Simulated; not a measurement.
Cost and result up the ladder for `c1ccc(-c2ccc(-c3cccnc3)nc2)nc1` (29 atoms). Total charge 0; singlet. Geometry: PBE-D4/def2-SVP.

```xyz
29

C    -1.270   -2.583    4.720
C    -1.369   -1.185    4.749
C    -1.064   -0.458    3.592
C    -0.666   -1.151    2.426
C    -0.326   -0.451    1.162
C    -0.370    0.950    1.005
C    -0.032    1.524   -0.222
C     0.350    0.690   -1.297
C     0.723    1.221   -2.632
C     1.093    0.331   -3.664
C     1.443    0.841   -4.917
C     1.415    2.234   -5.107
N     1.067    3.100   -4.142
C     0.734    2.601   -2.945
N     0.392   -0.654   -1.151
C     0.069   -1.195    0.023
N    -0.574   -2.500    2.408
C    -0.867   -3.186    3.517
H    -1.501   -3.194    5.606
H    -1.681   -0.661    5.665
H    -1.137    0.639    3.602
H    -0.666    1.605    1.837
H    -0.068    2.616   -0.337
H     1.093   -0.746   -3.444
H     1.734    0.170   -5.740
H     1.683    2.671   -6.086
H     0.454    3.350   -2.183
H     0.114   -2.293    0.108
H    -0.775   -4.285    3.449
```

The program on 2 threads of AMD EPYC 7R13 on a shared host and a share (18 GiB) of an NVIDIA H100 80GB HBM3. Times are rough, and most runs start from the orbitals of an earlier one. PBE0-D4/def2-TZVP serves as the yardstick here, not as an exact answer. Differences are given only for rows in sets of like size (and for xTB, whose basis is part of the method), since another set adds its own error. Binding counts from free atoms at the same level (C triplet, N quartet, H doublet; other spins of the atoms weren't run), without zero-point energy or a counterpoise term.

Single mean-field runs in def2-TZVP are fitted with def2-universal-jkfit.

| level | functions | wall time | binding energy per atom (eV) | difference from PBE0-D4/def2-TZVP (eV) |
| --- | --- | --- | --- | --- |
| r2SCAN-D4/def2-TZVP | 624 | 6 s | 5.25 | -0.07 |
| PBE0-D4/def2-TZVP (with forces) | 624 | 8 s | 5.32 | 0.00 |
| PBE-D4/def2-SVP | 307 | 8 s | 5.55 | – |
| PBE-D4/def2-TZVP | 624 | 8 s | 5.46 | 0.15 |
| PBE0-D4/def2-SVP | 307 | 9.5 s | 5.41 | – |
